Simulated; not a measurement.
## Energy profile

The step: CH₅ClSi ([CH3][SiH2][Cl]) + SiH₄ → CH₈Si₂ ([CH3][SiH2][SiH3]) + HCl; bonds formed: Si1–Si7, Cl2–H6; bonds broken: Si1–Cl2, H6–Si7 (atoms numbered as in the saddle structure below).

| atom | x (Å) | y (Å) | z (Å) |
| --- | --- | --- | --- |
| Si1 | 0.1528 | -0.7323 | -0.3653 |
| Cl2 | 2.2597 | 0.1562 | 0.9898 |
| H3 | 1.1626 | -1.3951 | -1.2087 |
| H4 | -1.0650 | -0.5940 | -1.2487 |
| C5 | -0.4537 | -1.4682 | 1.2228 |
| H6 | 0.9349 | 0.7483 | 0.0000 |
| Si7 | -0.1750 | 1.7550 | -0.8831 |
| H8 | -1.2581 | -2.1781 | 1.0112 |
| H9 | -0.8480 | -0.6826 | 1.8710 |
| H10 | 0.3642 | -1.9582 | 1.7489 |
| H11 | -1.5382 | 1.8349 | -0.3104 |
| H12 | -0.1789 | 1.5899 | -2.3539 |
| H13 | 0.6428 | 2.9238 | -0.4737 |

Electronic energies by CCSD(T) at an estimated basis limit (MP2 extrapolated from triple and quadruple zeta, plus CCSD(T) − MP2 in triple zeta), on PBE0-D4/def2-TZVP structures; CH₉ClSi₂, closed shell; no counterpoise correction. Program: an electronic-structure code. Basis: def2-TZVPP and def2-QZVPP. Cores are frozen in the correlated methods. Extrapolation: Hartree–Fock as exp(−7.88 √X), correlation as X^−2.97.

Q: Give the profile in kcal/mol, counted from the separated reactants. (An estimate is asked for; the value comes from the calculation.)

A: The calculation gives:
| point | kcal/mol |
| --- | --- |
| separated: CH₅ClSi (linked as [CH3][SiH2][Cl]; Si1, Cl2, H3, H4, C5, H8, H9, H10; singlet) + SiH₄ (H6, Si7, H11, H12, H13; singlet) | 0.00 |
| start structure | -1.45 |
| saddle | 58.78 |
| end structure | 22.60 |
| separated: CH₈Si₂ (linked as [CH3][SiH2][SiH3]; Si1, H3, H4, C5, Si7, H8, H9, H10, H11, H12, H13; singlet) + HCl (Cl2, H6; singlet) | 24.51 |

T1 diagnostic: at most 0.013.

For scale, one of the runs: CCSD(T)/def2-TZVPP, 283 basis functions, launched by `dft run in.yaml --threads 8 --pin off --events-out ev --progress --plain --max-ram 19148MiB`. Time: 44 s of wall clock on 8 CPU threads of an Intel Xeon Platinum 8375C; the host was shared. Peak host memory: 7.6 GiB.
